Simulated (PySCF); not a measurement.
From one molecule to another.

First species: C₆H₃ClSSe.
SMILES: `Clc1cc2sccc2[se]1`

Second species: C5H7NOSi.
SMILES with atom numbers: `[O:1]=[CH:2][NH:3][C:4]1=[CH:5][SiH2:6][CH:7]=[CH:8]1` (hydrogens: H9 on C2; H10 on N3; H11 on C5; H12, H13 on Si6; H14 on C7; H15 on C8)

Levels: PBE0/def2-SVPD for dipole moment, HOMO energy, LUMO energy, HOMO–LUMO gap, static isotropic polarisability and electronic spatial extent ⟨r²⟩ about the centre of nuclear charge; TDDFT PBE0/def2-SVPD for lowest singlet excitation; TDA PBE0/def2-SVPD for lowest triplet excitation (Tamm–Dancoff); ΔSCF PBE0/def2-SVPD for vertical ionisation energy; PBE0-D3(BJ)/def2-SVP for rotational constant A and rotational constant C. Geometries: PBE0-D3(BJ)/def2-SVP. Each structure is a single optimised conformer of the isolated species, non-relativistic unless stated; the electronic structure was computed with PySCF and density fitting.

The conformers computed, where there is a choice (atom-mapped SMILES and torsion angles):
- `[O:1]=[CH:2][NH:3][C:4]1=[CH:5][SiH2:6][CH:7]=[CH:8]1`: O1–C2–N3–C4 0°, C2–N3–C4–C5 1°

Values for the first species:

- Dipole moment: 1.53 D
- HOMO energy: -6.42 eV
- LUMO energy: -1.27 eV
- HOMO–LUMO gap: 5.15 eV
- Lowest singlet excitation: 4.57 eV
- Lowest triplet excitation (Tamm–Dancoff): 3.03 eV
- Static isotropic polarisability: 127.9 au
- Vertical ionisation energy: 8.04 eV
- Electronic spatial extent ⟨r²⟩ about the centre of nuclear charge: 2174 bohr²
- Rotational constant A: 1.777 GHz
- Rotational constant C: 0.451 GHz

Estimate the same properties for the second species, and the change in each.

```tsv
property	first	second	second less first
dipole moment	1.53 D	3.94 D	+2.41 D
HOMO energy	-6.42 eV	-6.62 eV	-0.20 eV
LUMO energy	-1.27 eV	-1.72 eV	-0.45 eV
HOMO–LUMO gap	5.15 eV	4.90 eV	-0.25 eV
lowest singlet excitation	4.57 eV	4.09 eV	-0.48 eV
lowest triplet excitation (Tamm–Dancoff)	3.03 eV	2.58 eV	-0.45 eV
static isotropic polarisability	127.9 au	96.9 au	-31.0 au
vertical ionisation energy	8.04 eV	8.34 eV	+0.30 eV
electronic spatial extent ⟨r²⟩ about the centre of nuclear charge	2174 bohr²	1274 bohr²	-900 bohr²
rotational constant A	1.777 GHz	4.119 GHz	+2.342 GHz
rotational constant C	0.451 GHz	0.872 GHz	+0.421 GHz
```

On the first: No computed singlet falls in the visible range (750 to 380 nm, 1.65 to 3.26 eV); S1 lies 1.31 eV above its blue end. The vertical singlet–triplet gap S1 − T1 is 1.54 eV (TDDFT singlet less Tamm–Dancoff triplet; S1: HOMO→LUMO, weight 0.95; T1: HOMO→LUMO, weight 0.93). The calculation is non-relativistic and has no spin–orbit coupling, an omission that weighs most on selenium.

On the second: The ΔSCF ionisation energy exceeds −ε(HOMO) by 1.72 eV with PBE0. S1 lies 0.81 eV below the HOMO–LUMO gap; its leading configuration is HOMO→LUMO, weight 0.98.

Wall times with 12 to 15 atoms in the input: PBE0-D3(BJ)/def2-SVP geometry optimisation (2 runs), 99 s to 3.2 min each; TDDFT PBE0/def2-SVPD (2 runs), 3.7 to 4.1 min each. They ran on one thread of Arm Neoverse N1 (where recorded). This isn't a like-for-like benchmark. Some hosts were shared with other jobs, which can slow a run.
